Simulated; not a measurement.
```yaml
crystal:
  periodic: [false, false, false]
  atoms:
    - {symbol: C, position_ang: [2.607156, -0.791445, 0.374205]}
    - {symbol: C, position_ang: [2.075720, -0.333203, -0.973826]}
    - {symbol: N, position_ang: [0.653682, -0.672563, -1.136162]}
    - {symbol: C, position_ang: [0.121865, -1.946473, -1.122128]}
    - {symbol: C, position_ang: [-1.238238, -1.810005, -1.097509]}
    - {symbol: N, position_ang: [-1.508302, -0.456781, -1.103933]}
    - {symbol: C, position_ang: [-2.806532, 0.152205, -0.840440]}
    - {symbol: C, position_ang: [-0.349080, 0.208968, -1.110513]}
    - {symbol: H, position_ang: [3.657486, -0.478610, 0.468872]}
    - {symbol: H, position_ang: [2.570680, -1.887268, 0.475128]}
    - {symbol: H, position_ang: [2.029908, -0.330567, 1.187081]}
    - {symbol: H, position_ang: [2.141045, 0.759124, -1.058585]}
    - {symbol: H, position_ang: [2.623882, -0.786487, -1.815969]}
    - {symbol: H, position_ang: [0.747354, -2.835417, -1.136505]}
    - {symbol: H, position_ang: [-2.029474, -2.555231, -1.079724]}
    - {symbol: H, position_ang: [-3.591920, -0.496613, -1.247616]}
    - {symbol: H, position_ang: [-2.849164, 1.137885, -1.317921]}
    - {symbol: H, position_ang: [-2.916792, 0.286519, 0.244955]}
    - {symbol: H, position_ang: [-0.243591, 1.285794, -0.996919]}
    - {symbol: F, position_ang: [0.945105, 1.792537, 0.775723]}
    - {symbol: P, position_ang: [-0.243265, 1.668885, 1.937337]}
    - {symbol: F, position_ang: [-0.452671, 0.082267, 1.477463]}
    - {symbol: F, position_ang: [-1.341225, 2.091806, 0.764085]}
    - {symbol: F, position_ang: [0.870865, 1.190799, 3.010277]}
    - {symbol: F, position_ang: [-1.440853, 1.504544, 3.006717]}
    - {symbol: F, position_ang: [-0.033653, 3.219380, 2.315907]}
basis:
  gaussian: {orbitals: def2-TZVP}
magnetization: {spin_polarized: true, initial_magnetization: 2}
hamiltonian: {xc: pbe0, dispersion: d4}
scf: {omitted_lower_state_checks: [starts]}
output: {orbitals: {seedname: orbitals}}
```

```sh
$ dft run in.yaml --threads 4 --pin off --events-out ev --progress --plain --max-ram 6963MiB
```

Problem. Does this run fit into the memory that it is given?

Solution. No. It has 537 basis functions, and the program plans for 10 GiB where 7 GiB are given.

Time and hardware: the PBE0-D4/def2-TZVP single point behind this (26 atoms in its input) lasted 7 s of wall time on 4 threads of Intel Xeon 6975P-C. The host was shared with other jobs. The program was a development build.
